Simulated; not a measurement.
Reactions of ClH2ISi (`Cl[SiH2]I`).

Program: an electronic-structure code. Geometries: PBE0-D4/def2-TZVP. ΔE: electronic, gas phase. CBS: MP2 limit from def2 TZ/QZ plus the TZ coupled-cluster correction, frozen cores. This one scheme is used for every species. Functionals use def2-TZVPP. B3LYP here is the variant with VWN-RPA as its local correlation; programs differ in this. def2 core potentials past Kr. For Br, Ge, I outer-core shells are correlated without core-valence functions, which leaves a few kJ/mol of doubt a bond. Scalar relativity is left out up to krypton. One conformer a species, not always the lowest.

```tsv
reaction	B3LYP-D4 (eV)	B2PLYP (eV)	HF/CBS(def2) (eV)	CCSD(T)/CBS(def2) (eV)
`Cl[SiH2]I` + `[OH][AlH][CH2]F` → `FC[SiH2]I` + `[OH][AlH][Cl]`	-0.81	-0.83	-0.90	-0.83
`Cl[SiH2]I` + `[OH][GeH3]` → `Cl[SiH2][O][GeH3]` + HI	-0.45	-0.45	-0.59	-0.40
`Cl[SiH2]I` + `C#CN(C)CN` → `NC[SiH](Cl)I` + `C#CNC`	-0.32	-0.29	-0.26	-0.31
`Cl[SiH2]I` + `S[SiH2]Cl` → `Cl[SiH2]S[SiH2]Cl` + HI	0.13	0.21	0.29	0.18
`Cl[SiH2]I` + `C[S][Zn][Br]` → `CS[SiH2]I` + `[Cl][Zn][Br]`	-0.17	-0.15	-0.25	-0.21
`Cl[SiH2]I` → HI + `[SiH]Cl`	2.77	2.79	2.78	2.91
`Cl[SiH2]I` → `ClI` + `[SiH2]`	4.86	4.97	4.91	5.03
`Cl[SiH2]I` + `[NH2][GeH2][Cl]` → `Cl[SiH2][NH][GeH2][Cl]` + HI	0.12	0.14	0.09	0.16
```

Largest T1 diagnostic: 0.014, for `[SiH2]`.

Wall-clock times of runs on species here: PBE0-D4/def2-TZVP vibrational analysis (16 runs), 0.9 s to 7.6 min each. They ran on 2 to 4 threads of various AMD EPYC, Arm Neoverse and Intel Xeon processors (where recorded). Some shared hosts; development build.
